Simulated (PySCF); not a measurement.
PySCF input file for B(H)3(CO) anion (CH3BO), SMILES B.[C-]#[O+] (of its parts, which are bonded in the computed structure), charge -1, multiplicity 2, C-PCM-M06-2X/def2-SVPD. Geometry: B3LYP-D3(BJ)/def2-SVPD. The spin state was assumed, not searched. The isomer is the one that the SMILES or the coordinates give; other isomers of the formula were not compared.

```python
import numpy as np
from pyscf import gto, scf, dft
from pyscf.solvent import pcm

mol = gto.M(
    atom='''
    B    -0.10274691   -1.31665823    0.00000000
    H    -1.34375754   -1.36580752    0.00000000
    H     0.37768728   -1.85707192   -1.00209357
    H     0.37768728   -1.85707193    1.00209356
    O    -0.15884403    1.29020182    0.00000000
    C     0.39547829    0.22360467   -0.00000000
    ''',
    basis='def2-SVPD',
    charge=-1,
    spin=1,
    max_memory=1600,
    verbose=3,
)
mf = dft.UKS(mol, xc='m06-2x').density_fit(auxbasis='def2-universal-jkfit')
mf.grids.level = 4
mf.conv_tol = 1e-9
mf.max_cycle = 100
mf.kernel()
fine, coarse = mf.grids, dft.Grids(mol).set(level=1).build(with_non0tab=True)
for _ in range(3):  # follow internal instabilities
    mf.grids = coarse
    mo, _, stable, _ = mf.stability(return_status=True, nroots=4)
    mf.grids = fine
    if stable:
        break
    mf.kernel(mf.make_rdm1(mo, mf.mo_occ))
res = {}
for name, eps in {'water': 78.355, 'cyclohexanone': 15.619, 'ethanol': 24.852}.items():
    s = mf.PCM()
    s.with_solvent.method, s.with_solvent.eps, s.with_solvent.lebedev_order = 'C-PCM', eps, 29
    s.kernel(mf.make_rdm1())
    res[name] = (s.e_tot, eps, s.dip_moment(), s.mo_energy, s.converged)
    print(f'{name}: electrostatic solvation free energy {(s.e_tot - mf.e_tot) * 627.509474:.3f} kcal/mol')
```

Output:

```

WARN: HOMO -0.120668993790278 >= LUMO -0.120668993790278

converged SCF energy = -139.804999189865  <S^2> = 0.75350824  2S+1 = 2.0035052
<class 'pyscf.df.df_jk.DFUKS'> wavefunction is stable in the internal stability analysis

WARN: PCM is an experimental feature. It is still in testing.
Features and APIs may be changed in the future.

converged SCF energy = -139.895051219275  <S^2> = 0.75338927  2S+1 = 2.0033864

WARN: System has nonzero charge -1; the dipole moment is origin-dependent.
Location of origin: [0. 0. 0.]

Dipole moment(X, Y, Z, Debye):  0.13888,  2.27797,  0.00000
water: electrostatic solvation free energy -56.509 kcal/mol

WARN: PCM is an experimental feature. It is still in testing.
Features and APIs may be changed in the future.

converged SCF energy = -139.890345196655  <S^2> = 0.75339482  2S+1 = 2.0033919

WARN: System has nonzero charge -1; the dipole moment is origin-dependent.
Location of origin: [0. 0. 0.]

Dipole moment(X, Y, Z, Debye):  0.13620,  2.28560,  0.00000
cyclohexanone: electrostatic solvation free energy -53.555 kcal/mol

WARN: PCM is an experimental feature. It is still in testing.
Features and APIs may be changed in the future.

converged SCF energy = -139.892528477038  <S^2> = 0.75339224  2S+1 = 2.0033894

WARN: System has nonzero charge -1; the dipole moment is origin-dependent.
Location of origin: [0. 0. 0.]

Dipole moment(X, Y, Z, Debye):  0.13743,  2.28207,  0.00000
ethanol: electrostatic solvation free energy -54.925 kcal/mol
```

The run converged.
